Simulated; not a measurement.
Task: The berkelium ion Bk67+, 30 electrons, occupied as [Ar] 3d10 4s2. Calculated with a radial shooting solver on a logarithmic mesh with Libxc functionals: scalar-relativistic Kohn-Sham, PBE, spin-unpolarised, spherical densities, finite nucleus; Fermi nuclear charge, rms radius 5.82 fm (estimated from 0.836 A^(1/3) + 0.57 fm). Some entries of the table are withheld. Estimate them.

orbital  occ.  eigenvalue (hartree)  <1/r> (bohr^-1)
1s          2                   (1)              (2)
2s          2             -1085.522              (3)
2p          6             -914.2352            25.92
3s          2                   (4)            11.96
3p          6             -341.0043            10.28
3d         10             -304.7845            9.478
4s          2             -193.3199            5.897

Result: 
(1) 1s eigenvalue (hartree): -5015.247
(2) 1s <1/r> (bohr^-1): 135.3
(3) 2s <1/r> (bohr^-1): 32.00
(4) 3s eigenvalue (hartree): -388.6764

Time and hardware: the calculation behind this needed 0.11 s (wall time) on one thread (processor not recorded).
